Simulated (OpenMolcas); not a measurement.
Multiplet structure of Rn⁴⁺

```json
{
 "Program": "OpenMolcas 26.06",
 "Method": "CASSCF",
 "Basis": "ANO-RCC-VTZP [8s7p5d3f2g]",
 "Scalar Hamiltonian": "DKH2, point nucleus",
 "Active space": "4 electrons in 8 orbitals (6s 6p 7s 7p)",
 "State averaging": "2S+1 = 3 even, 3 roots; 2S+1 = 1 even, 11 roots; 2S+1 = 5 odd, 1 root; 2S+1 = 3 odd, 9 roots; 2S+1 = 1 odd, 8 roots",
 "Spin-orbit coupling": "RASSI with atomic mean-field integrals over the reference wave functions, term energies averaged over their components"
}
```

With spin-orbit coupling, above the lowest level:

```
Configuration  Term  J   E (eV)      g  Term weight %  Second
      6s2 6p2    3P  0   0.0000                    80   20 1S
      6s2 6p2    3P  1   3.4664  1.501            100        
      6s2 6p2    3P  2   4.3897  1.260             52   48 1D
      6s2 6p2    1D  2   8.4368  1.241             52   48 3P
      6s2 6p2    1S  0  10.2203                    80   20 3P
       6s 6p3   5S*  2  15.3946  1.898             81  16 3P*
       6s 6p3   3D*  1  20.0477  0.862             64  33 3P*
       6s 6p3   3D*  2  20.2303  1.330             67  19 3P*
       6s 6p3   3D*  3  21.7597  1.334            100        
       6s 6p3   3P*  0  22.9259                   100        
       6s 6p3   3P*  1  23.7421  1.219             54  34 3D*
       6s 6p3   3P*  2  24.4864  1.288             39  30 1D*
```

Spin-orbit coupling puts the lowest level 4.9034 eV below the lowest spin-free term.

The run also gave levels led by 6s2 6p 7s, which use shells meant for correlation; these and all levels above them are left out. Terms of s pⁿ other than that of highest spin mix with s² pⁿ⁻² d, which this space lacks; all of them can be thousands of cm-1 off, and some have no real level of that name. Spin-orbit splittings of 6p shells tend to come out small when the coupling is added on scalar orbitals. Only configurations of the active space appear. The first state left out of the spin-orbit step lies near 250000 cm-1 above the lowest spin-free state of the reference (among the parities and spins computed), and the list stops at four fifths of that energy or lower.

The term weight is that of the spin-free term in the level, not the purity of its configuration. * marks odd parity.

Time and hardware: the OpenMolcas run behind this needed 20 s of wall time on one thread (processor not recorded).
